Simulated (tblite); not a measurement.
Problem. Write Cartesian coordinates for InChI=1S/C3H9ClOSi3/c1-3-6-5-8(3,2)7-4/h1,6-7H2,2H3/t8-/m0/s1 as optimised with GFN2-xTB.

Solution. 
```xyz
17
C3H9ClOSi3 angstrom
C     -2.4006   -0.4772    0.6147
C     -1.4087    0.0689   -0.0664
Si    -1.2208    1.3964   -1.4130
O      0.4110    1.1554   -1.2663
Si     0.4997   -0.0658   -0.1103
C      1.1489   -1.6649   -0.9089
Si     1.7136    0.7926    1.6409
Cl     2.2929   -0.7659    2.8036
H     -3.4327   -0.2021    0.4465
H     -2.2375   -1.2297    1.3738
H     -1.6500    1.0216   -2.7516
H     -1.5246    2.7631   -1.0187
H      2.1133   -1.4928   -1.3790
H      1.2804   -2.4389   -0.1596
H      0.4705   -2.0414   -1.6696
H      0.9829    1.6907    2.5448
H      2.9549    1.5019    1.3093
```

Orientation and origin are arbitrary. Atoms count from 1 in this order. The 4-membered ring C2–Si3–O4–Si5 has internal angles of 85.0° to 102.6° (sum 360°, against 360° for a flat polygon); it is almost planar, 0.01 Å rms from its mean plane, widest ring torsion 2°. Si5 (oxygen-bound silicon) has angles from 85.0° to 118.9°. O4 (siloxane oxygen) is bent (angle 102.6°). Si3 (oxygen-bound silicon) has angles from 86.2° to 116.3°.

Bonds between heavy atoms (Å): C1=C2 1.321, C2–Si3 1.900, Si3–O4 1.656, O4–Si5 1.684, Si5–C6 1.902, Si5–Si7 2.297, Si7–Cl8 2.029, C2–Si5 1.914.

Computed geometry: GFN2-xTB, gas phase.

Point group: C1 (no symmetry element, even within 0.4 Å). Its GFN2-xTB frequencies are all real (lowest 23 cm⁻¹). The numbers are those of one conformer (O4–Si5–Si7–Cl8 -164°).

Wall time of the runs with 17 atoms in the input: GFN2-xTB harmonic vibrations run, 1.6 s; GFN2-xTB geometry optimisation, 2.9 s. They ran on one thread of Intel Xeon at 2.7 GHz. Each time covers all that its run computed. The hosts were shared with other jobs, which can slow a run.
